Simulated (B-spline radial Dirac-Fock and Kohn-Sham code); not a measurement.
Compton profile of Cm¹⁹⁺

System: Cm¹⁹⁺, configuration [Xe] 4f14 5d9.

Method: the impulse approximation on Dirac-Fock densities. Computed with a radial finite-basis atomic code. pz is in atomic units of momentum; subshell profiles are per electron, for a selection of subshells; open shells are spread over both j values by their weights.

| pz | J total | J 1s1/2 | J 4f5/2 | J 4f7/2 | J 5d5/2 |
| --- | --- | --- | --- | --- | --- |
| 0 | 4.873 | 0.00693 | 0.0432 | 0.0438 | 0.121 |
| 0.32 | 4.860 | 0.00693 | 0.0432 | 0.0438 | 0.121 |
| 0.43 | 4.851 | 0.00693 | 0.0432 | 0.0438 | 0.121 |
| 0.57 | 4.834 | 0.00693 | 0.0432 | 0.0438 | 0.121 |
| 0.76 | 4.803 | 0.00693 | 0.0432 | 0.0438 | 0.121 |
| 1 | 4.749 | 0.00693 | 0.0432 | 0.0438 | 0.121 |
| 1.4 | 4.619 | 0.00693 | 0.0432 | 0.0438 | 0.120 |
| 1.8 | 4.433 | 0.00693 | 0.0432 | 0.0438 | 0.117 |
| 2.4 | 4.053 | 0.00693 | 0.0432 | 0.0438 | 0.106 |
| 3.2 | 3.442 | 0.00692 | 0.0431 | 0.0437 | 0.0779 |
| 4.3 | 2.702 | 0.00690 | 0.0426 | 0.0432 | 0.0364 |
| 5.8 | 2.111 | 0.00688 | 0.0404 | 0.0408 | 0.0100 |
| 7.8 | 1.609 | 0.00683 | 0.0340 | 0.0340 | 0.00678 |
| 10 | 1.148 | 0.00677 | 0.0245 | 0.0243 | 0.00507 |
| 14 | 0.6466 | 0.00662 | 0.0107 | 0.0104 | 0.00114 |
| 19 | 0.3655 | 0.00637 | 0.00321 | 0.00303 | 0.000500 |
| 25 | 0.2054 | 0.00599 | 0.000739 | 0.000677 | 0.000421 |

J(0) = 4.873. The 5d5/2 subshell gives the largest part, 13 %.

Mean momentum ⟨p⟩ by subshell (a.u.): 1s1/2 121, 2s1/2 43.0, 2p1/2 55.5, 2p3/2 43.5, 3s1/2 21.1, 3p1/2 25.1, 3p3/2 21.5, 3d3/2 25.8, 3d5/2 24.8, 4s1/2 11.4, 4p1/2 12.8, 4p3/2 11.3, 4d3/2 12.8, 4d5/2 12.3, 4f5/2 13.6, 4f7/2 13.4, 5s1/2 5.95, 5p1/2 6.46, 5p3/2 5.86, 5d3/2 6.21, 5d5/2 6.04.
